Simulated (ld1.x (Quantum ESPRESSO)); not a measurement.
**PBEsol RRKJ dataset for Bk (Z = 97), scalar-relativistic all-electron reference.**

The input file (ld1.x (Quantum ESPRESSO) 7.5):

```
&input
   title='Bk', zed=97., rel=1, dft='PBESOL', iswitch=3,
   config='[Rn] 5f9 6d0 7s1 7p1',
   nld=4, rlderiv=3.75, eminld=-6.0, emaxld=5.0, deld=0.02
 /
 &inputp
   pseudotype=2, tm=.false., rho0=0.005, lloc=-2, rcloc=1.45,
   nlcc=.true., new_core_ps=.true., rcore=0.95,
   file_pseudopw='Bk.UPF', file_wfcaegen='ae.wfc', file_wfcncgen='nc.wfc', file_beta='beta', file_chi='chi'
 /
4
6S  1  0   2.00   0.00  1.40  1.40  0.0
6P  2  1   6.00   0.00  2.50  2.50  0.0
6D  3  2   0.00   0.00  3.45  3.45  0.0
5F  4  3   9.00   0.00  1.60  1.60  0.0
 &test
   configts(1)='5f9 6s2 6p6 6d0 7s1 7p1'
 /
```

Command:

```bash
ld1.x < Bk.in > Bk.out
```

Output (shortened: banner, matrices, multipoles, cross overlaps and the repeated all-electron block are left out):

```
Program LD1 v.7.5
     --------------------------- All-electron run ----------------------------

     Bk
     scalar relativistic calculation

     atomic number is 97.00
     dft =PBESOL   lsd =0 sic =0 latt =0  beta=0.20 tr2=1.0E-14
     Exchange-correlation= PBESOL
                           (   1   4  10   8   0   0   0)
     mesh =1295 r(mesh) =  99.51307 a.u. xmin = -7.00 dx = 0.01250
     1 Ry =  13.60569312 eV, c = 137.03599908

     n l     nl                  e(Ry)          e(Ha)          e(eV)
     1 0     1S 1( 2.00)     -9726.2150     -4863.1075   -132331.8962
     2 0     2S 1( 2.00)     -1856.3874      -928.1937    -25257.4375
     2 1     2P 1( 6.00)     -1509.5005      -754.7503    -20537.8011
     3 0     3S 1( 2.00)      -476.6005      -238.3003     -6484.4802
     3 1     3P 1( 6.00)      -381.6141      -190.8071     -5192.1249
     4 0     4S 1( 2.00)      -125.1571       -62.5785     -1702.8487
     4 1     4P 1( 6.00)       -94.2330       -47.1165     -1282.1047
     3 2     3D 1(10.00)      -306.4207      -153.2104     -4169.0664
     5 0     5S 1( 2.00)       -28.4755       -14.2377      -387.4289
     5 1     5P 1( 6.00)       -18.6675        -9.3338      -253.9845
     4 2     4D 1(10.00)       -65.6282       -32.8141      -892.9167
     6 0     6S 1( 2.00)        -4.1399        -2.0699       -56.3259
     5 2     5D 1(10.00)        -9.0450        -4.5225      -123.0630
     4 3     4F 1(14.00)       -36.1440       -18.0720      -491.7639
     6 1     6P 1( 6.00)        -1.8789        -0.9394       -25.5634
     5 3     5F 1( 9.00)        -0.3931        -0.1965        -5.3482
     6 2     6D 1( 0.00)        -0.1579        -0.0789        -2.1477
     7 0     7S 1( 1.00)        -0.3688        -0.1844        -5.0172
     7 1     7P 1( 1.00)        -0.1222        -0.0611        -1.6631

     final scf error:  3.3E-15 reached in  31 iterations

     Etot =  -64139.505761 Ry,  -32069.752880 Ha, -872662.432441 eV

     Ekin =   77466.818446 Ry,   38733.409223 Ha, 1053989.758992 eV
     Encl = -164255.898624 Ry,  -82127.949312 Ha,-2234815.350320 eV
     Eh   =   23674.884117 Ry,   11837.442059 Ha,  322113.208022 eV
     Exc  =   -1025.309700 Ry,    -512.654850 Ha,  -13950.049136 eV

     normalization and overlap integrals

     s(1S/1S) =  1.000000  <r> =   0.0126  <r2> =    0.0002  r(max) =   0.0074
     s(2S/2S) =  1.000000  <r> =   0.0528  <r2> =    0.0033  r(max) =   0.0445
     s(2P/2P) =  1.000000  <r> =   0.0500  <r2> =    0.0031  r(max) =   0.0388
     s(3S/3S) =  1.000000  <r> =   0.1363  <r2> =    0.0213  r(max) =   0.1256
     s(3P/3P) =  1.000000  <r> =   0.1420  <r2> =    0.0234  r(max) =   0.1304
     s(4S/4S) =  1.000000  <r> =   0.2936  <r2> =    0.0973  r(max) =   0.2795
     s(4P/4P) =  1.000000  <r> =   0.3189  <r2> =    0.1154  r(max) =   0.3013
     s(3D/3D) =  1.000000  <r> =   0.1295  <r2> =    0.0196  r(max) =   0.1068
     s(5S/5S) =  1.000000  <r> =   0.6005  <r2> =    0.4030  r(max) =   0.5699
     s(5P/5P) =  1.000000  <r> =   0.6797  <r2> =    0.5184  r(max) =   0.6378
     s(4D/4D) =  1.000000  <r> =   0.3299  <r2> =    0.1251  r(max) =   0.3051
     s(6S/6S) =  1.000000  <r> =   1.3276  <r2> =    1.9710  r(max) =   1.2066
     s(5D/5D) =  1.000000  <r> =   0.7894  <r2> =    0.7078  r(max) =   0.7138
     s(4F/4F) =  1.000000  <r> =   0.3215  <r2> =    0.1203  r(max) =   0.2626
     s(6P/6P) =  1.000000  <r> =   1.6818  <r2> =    3.1944  r(max) =   1.4737
     s(5F/5F) =  1.000000  <r> =   1.2415  <r2> =    1.9494  r(max) =   0.8939
     s(6D/6D) =  1.000000  <r> =   3.4308  <r2> =   14.5797  r(max) =   2.3113
     s(7S/7S) =  1.000000  <r> =   3.8632  <r2> =   16.9544  r(max) =   3.2391
     s(7P/7P) =  1.000000  <r> =   5.8922  <r2> =   39.6524  r(max) =   4.9545

     ------------------------ End of All-electron run ------------------------

     --------------------- Generating NC pseudopotential ---------------------

      Generating local potential from pseudized AE potential:
      Matching radius rcloc =   1.4500
      Enforcing V''(0)=0 (lloc=-2)

      Local pseudo, rcloc= 1.455 Estimated cut-off energy=    15.20 Ry

      Computing core charge for nlcc:

       r > 0.95 : true rho core
      Core charge pseudized with two Bessel functions
      Integrated core pseudo-charge :  32.20

      Wfc   6S  rcut= 1.384  Estimated cut-off energy=       25.00 Ry
      Using 4 Bessel functions for this wfc, rho(0) = 0.005
      This function has    0 nodes for 0 < r <    1.384

      Wfc   6P  rcut= 2.523  Estimated cut-off energy=       28.91 Ry
      This function has    0 nodes for 0 < r <    2.523

      Wfc   6D  rcut= 3.491  Estimated cut-off energy=       19.10 Ry
      This function has    0 nodes for 0 < r <    3.491

      Wfc   5F  rcut= 1.608  Estimated cut-off energy=      114.89 Ry
      This function has    0 nodes for 0 < r <    1.608

     ------------------- End of pseudopotential generation -------------------

     Computing logarithmic derivative in   3.73990
     Computing logarithmic derivative in   3.73990
     Computing the partial wave expansion
     R is outside the sphere for l=    0 j= 0.00
     R is outside the sphere for l=    1 j= 0.00
     R is outside the sphere for l=    2 j= 0.00
     R is outside the sphere for l=    3 j= 0.00

     ---------------------- Testing the pseudopotential ----------------------

     Bk
     scalar relativistic calculation

     atomic number is 97.00   valence charge is 19.00
     dft =PBESOL   lsd =0 sic =0 latt =0  beta=0.20 tr2=1.0E-14
     mesh =1295 r(mesh) =  99.51307 xmin = -7.00 dx = 0.01250

     n l     nl             e AE (Ry)        e PS (Ry)    De AE-PS (Ry)
     4 3     5F   1( 9.00)       -0.39309       -0.39309        0.00000
     1 0     6S   1( 2.00)       -4.13988       -4.13990        0.00002
     2 1     6P   1( 6.00)       -1.87888       -1.87888       -0.00000
     3 2     6D   1( 0.00)       -0.15785       -0.15785        0.00000
     2 0     7S   1( 1.00)       -0.36876       -0.37353        0.00477
     3 1     7P   1( 1.00)       -0.12224       -0.12624        0.00400

     eps = 2.1E-15  iter = 12

     Etot =  -64139.505761 Ry,  -32069.752880 Ha, -872662.432441 eV
     Etotps =  -322.272733 Ry,    -161.136367 Ha,   -4384.743910 eV

     Ekin =     140.842069 Ry,      70.421035 Ha,    1916.253976 eV
     Encl =    -499.402934 Ry,    -249.701467 Ha,   -6794.723070 eV
     Ehrt =     202.116074 Ry,     101.058037 Ha,    2749.929283 eV
     Ecxc =    -132.666825 Ry,     -66.333412 Ha,   -1805.024106 eV
     (Ecc =    -101.064178 Ry,     -50.532089 Ha,   -1375.048192 eV)
     Epseu=     -33.161118 Ry,     -16.580559 Ha,    -451.179993 eV

     ---------------------- End of pseudopotential test ----------------------
```

ld1.x takes every shell without a wave as core, so the model core holds the 7p, 7s electrons as well and exchange and correlation see them twice. This cancels in the reference configuration, but the file is broken for other ones, and its errors say nothing about a proper core correction.

Generation and configuration tests took about 3.4 s on one core of a shared server CPU.

Transferability test of the new file with ld1.x, input:

```
&input
   title='Bk', zed=97., rel=1, dft='PBESOL', iswitch=2,
   config='[Rn] 5f9 6d0 7s1 7p1'
 /
 &test
   file_pseudo='Bk.UPF', nconf=8,
   configts(1)='5f9 6s2 6p6 6d0 7s1 7p1',
   configts(2)='5f9 6s2 6p6 6d0 7s2 7p0',
   configts(3)='5f9 6s2 6p6 6d0 7s1 7p0',
   configts(4)='5f9 6s2 6p6 6d0 7s0 7p0',
   configts(5)='5f9 6s2 6p6 6d0 7s0 7p1',
   configts(6)='5f7 6s2 6p6 6d0 7s0 7p0',
   configts(7)='5f9 6s2 6p6 6d1 7s1 7p0',
   configts(8)='5f9 6s2 6p6 6d0 7s0 7p2'
 /
```

```bash
ld1.x < Bk.test.in > Bk.test.out
```

Pseudopotential blocks of its output, shortened (energy terms left out):

```
     ---------------------- Testing the pseudopotential ----------------------

     n l     nl             e AE (Ry)        e PS (Ry)    De AE-PS (Ry)
     4 3     5F   1( 9.00)       -0.39309       -0.39309        0.00000
     1 0     6S   1( 2.00)       -4.13988       -4.13990        0.00002
     2 1     6P   1( 6.00)       -1.87888       -1.87888       -0.00000
     3 2     6D   1( 0.00)       -0.15785       -0.15785       -0.00000
     2 0     7S   1( 1.00)       -0.36876       -0.37353        0.00477
     3 1     7P   1( 1.00)       -0.12224       -0.12624        0.00400

     eps = 2.3E-15  iter = 19

     Etot =  -64139.505761 Ry,  -32069.752880 Ha, -872662.432442 eV
     Etotps =  -322.272733 Ry,    -161.136366 Ha,   -4384.743903 eV

     ---------------------- End of pseudopotential test ----------------------

          ---------------------- Testing the pseudopotential ----------------------

     n l     nl             e AE (Ry)        e PS (Ry)    De AE-PS (Ry)
     4 3     5F   1( 9.00)       -0.26477       -0.27475        0.00997  !
     1 0     6S   1( 2.00)       -4.00818       -4.01849        0.01031  !
     2 1     6P   1( 6.00)       -1.74803       -1.75838        0.01036  !
     3 2     6D   1( 0.00)       -0.06751       -0.07515        0.00764  !
     2 0     7S   1( 2.00)       -0.29166       -0.30078        0.00911  !
     3 1     7P   1( 0.00)       -0.06323       -0.07994        0.01671  !

     eps = 5.4E-15  iter = 20

     Etot =  -64139.743055 Ry,  -32069.871528 Ha, -872665.661001 eV
     Etotps =  -322.507108 Ry,    -161.253554 Ha,   -4387.932744 eV
     dEtot_ae =      -0.237295 Ry
     dEtot_ps =      -0.234376 Ry,   Delta E=      -0.002919 Ry

     ---------------------- End of pseudopotential test ----------------------

          ---------------------- Testing the pseudopotential ----------------------

     n l     nl             e AE (Ry)        e PS (Ry)    De AE-PS (Ry)
     4 3     5F   1( 9.00)       -0.74435       -0.76175        0.01740  !
     1 0     6S   1( 2.00)       -4.49175       -4.50880        0.01706  !
     2 1     6P   1( 6.00)       -2.23109       -2.24710        0.01601  !
     3 2     6D   1( 0.00)       -0.48242       -0.50195        0.01953  !
     2 0     7S   1( 1.00)       -0.67923       -0.70803        0.02880  !
     3 1     7P   1( 0.00)       -0.37036       -0.41476        0.04440  !

     eps = 7.8E-15  iter = 12

     Etot =  -64139.261794 Ry,  -32069.630897 Ha, -872659.113100 eV
     Etotps =  -322.007207 Ry,    -161.003604 Ha,   -4381.131245 eV
     dEtot_ae =       0.243967 Ry
     dEtot_ps =       0.265525 Ry,   Delta E=      -0.021558 Ry

     ---------------------- End of pseudopotential test ----------------------

          ---------------------- Testing the pseudopotential ----------------------

     n l     nl             e AE (Ry)        e PS (Ry)    De AE-PS (Ry)
     4 3     5F   1( 9.00)       -1.29563       -1.31844        0.02281  !
     1 0     6S   1( 2.00)       -5.04890       -5.07003        0.02113  !
     2 1     6P   1( 6.00)       -2.78404       -2.80377        0.01973  !
     3 2     6D   1( 0.00)       -0.96218       -0.99320        0.03102  !
     2 0     7S   1( 0.00)       -1.10544       -1.15748        0.05205  !
     3 1     7P   1( 0.00)       -0.71464       -0.80147        0.08683  !

     eps = 1.2E-16  iter = 12

     Etot =  -64138.372802 Ry,  -32069.186401 Ha, -872647.017758 eV
     Etotps =  -321.077072 Ry,    -160.538536 Ha,   -4368.476111 eV
     dEtot_ae =       1.132958 Ry
     dEtot_ps =       1.195661 Ry,   Delta E=      -0.062702 Ry

     ---------------------- End of pseudopotential test ----------------------

          ---------------------- Testing the pseudopotential ----------------------

     n l     nl             e AE (Ry)        e PS (Ry)    De AE-PS (Ry)
     4 3     5F   1( 9.00)       -0.86414       -0.86907        0.00494
     1 0     6S   1( 2.00)       -4.61534       -4.61986        0.00452
     2 1     6P   1( 6.00)       -2.35218       -2.35629        0.00411
     3 2     6D   1( 0.00)       -0.57009       -0.58056        0.01047  !
     2 0     7S   1( 0.00)       -0.74936       -0.77050        0.02115  !
     3 1     7P   1( 1.00)       -0.43779       -0.46129        0.02350  !

     eps = 1.6E-15  iter = 12

     Etot =  -64138.951825 Ry,  -32069.475913 Ha, -872654.895764 eV
     Etotps =  -321.705934 Ry,    -160.852967 Ha,   -4377.032213 eV
     dEtot_ae =       0.553936 Ry
     dEtot_ps =       0.566799 Ry,   Delta E=      -0.012863 Ry

     ---------------------- End of pseudopotential test ----------------------

          ---------------------- Testing the pseudopotential ----------------------

     n l     nl             e AE (Ry)        e PS (Ry)    De AE-PS (Ry)
     4 3     5F   1( 7.00)       -3.49805       -3.48021       -0.01783  !
     1 0     6S   1( 2.00)       -7.17614       -7.17308       -0.00306
     2 1     6P   1( 6.00)       -4.73685       -4.75977        0.02292  !
     3 2     6D   1( 0.00)       -2.53768       -2.54223        0.00455
     2 0     7S   1( 0.00)       -2.40598       -2.46689        0.06090  !
     3 1     7P   1( 0.00)       -1.79475       -1.95088        0.15613  !

     eps = 7.1E-15  iter = 15

     Etot =  -64133.648891 Ry,  -32066.824446 Ha, -872582.745674 eV
     Etotps =  -316.346340 Ry,    -158.173170 Ha,   -4304.111225 eV
     dEtot_ae =       5.856869 Ry
     dEtot_ps =       5.926392 Ry,   Delta E=      -0.069523 Ry

     ---------------------- End of pseudopotential test ----------------------

          ---------------------- Testing the pseudopotential ----------------------

     n l     nl             e AE (Ry)        e PS (Ry)    De AE-PS (Ry)
     4 3     5F   1( 9.00)       -0.24560       -0.26055        0.01495  !
     1 0     6S   1( 2.00)       -3.98607       -4.00065        0.01458  !
     2 1     6P   1( 6.00)       -1.72906       -1.74318        0.01412  !
     3 2     6D   1( 1.00)       -0.06401       -0.07448        0.01047  !
     2 0     7S   1( 1.00)       -0.28907       -0.30214        0.01307  !
     3 1     7P   1( 0.00)       -0.07028       -0.08652        0.01624  !

     eps = 4.3E-15  iter = 20

     Etot =  -64139.518527 Ry,  -32069.759263 Ha, -872662.606133 eV
     Etotps =  -322.280354 Ry,    -161.140177 Ha,   -4384.847594 eV
     dEtot_ae =      -0.012766 Ry
     dEtot_ps =      -0.007621 Ry,   Delta E=      -0.005145 Ry

     ---------------------- End of pseudopotential test ----------------------

          ---------------------- Testing the pseudopotential ----------------------

     n l     nl             e AE (Ry)        e PS (Ry)    De AE-PS (Ry)
     4 3     5F   1( 9.00)       -0.50733       -0.49837       -0.00896  !
     1 0     6S   1( 2.00)       -4.25768       -4.24864       -0.00904  !
     2 1     6P   1( 6.00)       -1.99490       -1.98610       -0.00880  !
     3 2     6D   1( 0.00)       -0.23554       -0.23157       -0.00398
     2 0     7S   1( 0.00)       -0.43005       -0.43356        0.00351
     3 1     7P   1( 2.00)       -0.16554       -0.16336       -0.00218

     eps = 7.5E-15  iter = 19

     Etot =  -64139.250540 Ry,  -32069.625270 Ha, -872658.959992 eV
     Etotps =  -322.013705 Ry,    -161.006852 Ha,   -4381.219651 eV
     dEtot_ae =       0.255220 Ry
     dEtot_ps =       0.259028 Ry,   Delta E=      -0.003807 Ry

     ---------------------- End of pseudopotential test ----------------------
```
